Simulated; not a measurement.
System: C₄H₅FO₂, charge 0, multiplicity 1. 
Structure (B3LYP-D3(BJ)/def2-TZVP minimum search):
SMILES: COC(=O)/C=C\F
```xyz
12

C     -2.2777    -0.3477    -0.4841
O     -0.8545    -0.1627    -0.4673
C     -0.3126     0.0437     0.7441
O     -0.9522     0.0770     1.7690
C      1.1498     0.2288     0.7162
C      1.9767     0.2180    -0.3228
F      1.6079     0.0278    -1.5875
H     -2.5372    -0.4989    -1.5278
H     -2.7811     0.5323    -0.0855
H     -2.5561    -1.2162     0.1117
H      1.5933     0.3954     1.6873
H      3.0458     0.3658    -0.2322
```
Charge 0, spin multiplicity 1.

Total electronic energies in hartree. Cores are frozen in the correlated levels unless marked. Spin-orbit coupling is left out. Non-relativistic. CBS marks a two-point X^-3 extrapolation of the correlation energy; Hartree-Fock from the larger set. [CCSD(T)-MP2]/basis is that difference in the basis named.

```json
[
 {"level": "HF/6-31G*", "program": "unnamed code", "energy (Eh)": "-403.52307"},
 {"level": "HF/aug-cc-pVDZ", "program": "unnamed code", "energy (Eh)": "-403.57903"},
 {"level": "revPBE-D3(BJ)/def2-TZVPD", "program": "unnamed code + dftd3", "energy (Eh)": "-405.77181"},
 {"level": "B97M-V/def2-TZVPD", "program": "unnamed code", "energy (Eh)": "-405.79461"},
 {"level": "B3LYP-D4/def2-TZVPD", "program": "unnamed code + dftd4", "energy (Eh)": "-405.89059"},
 {"level": "PBE0-D4/def2-TZVP", "program": "unnamed code + dftd4", "energy (Eh)": "-405.43440"},
 {"level": "PBE0/def2-TZVP", "program": "unnamed code", "energy (Eh)": "-405.42726"},
 {"level": "BHLYP-D4/def2-TZVPD", "program": "unnamed code + dftd4", "energy (Eh)": "-405.67067"},
 {"level": "BHLYP/def2-TZVPD", "program": "unnamed code", "energy (Eh)": "-405.66141"},
 {"level": "r2SCANh/def2-TZVPD", "program": "unnamed code", "energy (Eh)": "-405.64286"},
 {"level": "r2SCAN0/def2-TZVPD", "program": "unnamed code", "energy (Eh)": "-405.60769"},
 {"level": "HSE06/def2-TZVPD", "program": "unnamed code", "energy (Eh)": "-405.41029"},
 {"level": "CAM-B3LYP/def2-TZVPD", "program": "unnamed code", "energy (Eh)": "-405.71870"},
 {"level": "LC-wPBE-D3(BJ)/def2-TZVPD", "program": "unnamed code + dftd3", "energy (Eh)": "-405.62542"},
 {"level": "wB97X-V/def2-TZVPD", "program": "unnamed code", "energy (Eh)": "-405.74196"},
 {"level": "MP2/cc-pVTZ", "program": "unnamed code", "energy (Eh)": "-405.02940"},
 {"level": "SCS-MP2/cc-pVTZ", "program": "unnamed code", "energy (Eh)": "-405.00386"},
 {"level": "CCSD/aug-cc-pVDZ", "program": "unnamed code", "energy (Eh)": "-404.75087"},
 {"level": "CCSD/cc-pVQZ", "program": "unnamed code", "energy (Eh)": "-405.17041"},
 {"level": "CCSD(T)/cc-pwCVTZ", "program": "unnamed code", "energy (Eh)": "-405.13774"},
 {"level": "CCSD(T)/cc-pVQZ", "program": "unnamed code", "energy (Eh)": "-405.23549"},
 {"level": "RI-MP2/CBS(cc-pVTZ,cc-pVQZ)+[CCSD(T)-MP2]/cc-pVDZ", "program": "unnamed code", "energy (Eh)": "-405.3097"},
 {"level": "CCSD(T)/CBS(cc-pVTZ,cc-pVQZ)", "program": "unnamed code", "energy (Eh)": "-405.3045"}
]
```

Totals of different functionals don't rank their quality; only differences between species are comparable.
